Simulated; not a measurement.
Values are calculated unless marked as measured or tabulated.
Hs+, configuration [Rn] 5f14 6d5 7s2 (the NIST ground configuration). Level of theory: Dirac Kohn-Sham, OLYP, spin-unpolarised, spherical densities, point nucleus; open shells are shared between the two j in proportion to 2j + 1 (a radial shooting solver on a logarithmic mesh with Libxc functionals). Some entries of the table are withheld. Estimate them.

orbital,occ.,eigenvalue (hartree),r(max) (bohr)
1s1/2,2,-6412.381,0.005744
2s1/2,2,-1280.755,(1)
2p1/2,2,-1239.246,0.02478
2p3/2,4,-913.4950,0.03612
3s1/2,2,-339.5506,0.1060
3p1/2,2,-321.1193,0.09701
3p3/2,4,-242.9534,0.1191
3d3/2,4,-216.5508,0.09029
3d5/2,6,-202.6417,0.09578
4s1/2,2,-95.01093,0.2348
4p1/2,2,-86.42630,0.2298
4p3/2,4,-64.47308,0.2706
4d3/2,4,-51.77622,0.2566
4d5/2,6,-48.11101,0.2673
4f5/2,6,-31.39390,0.2197
4f7/2,8,-30.33162,0.2242
5s1/2,2,-23.83362,0.4704
5p1/2,2,-20.14931,0.4772
5p3/2,4,-14.05313,0.5555
5d3/2,4,-8.87703,0.5782
5d5/2,6,-8.00130,0.6010
6s1/2,2,-4.22617,0.9519
6p1/2,2,-2.99823,1.011
5f5/2,6,(2),0.6638
5f7/2,8,(3),0.6775
6p3/2,4,-1.86035,1.214
7s1/2,2,-0.57142,(4)
6d3/2,2,-0.56408,(5)
6d5/2,3,-0.48404,(6)

Answer. 
(1) 2s1/2 r(max) (bohr): 0.03695
(2) 5f5/2 eigenvalue (hartree): -2.02757
(3) 5f7/2 eigenvalue (hartree): -1.86161
(4) 7s1/2 r(max) (bohr): 2.265
(5) 6d3/2 r(max) (bohr): 1.517
(6) 6d5/2 r(max) (bohr): 1.612

Run time: the calculation behind this took 0.25 s (wall time) on one thread (processor not recorded).
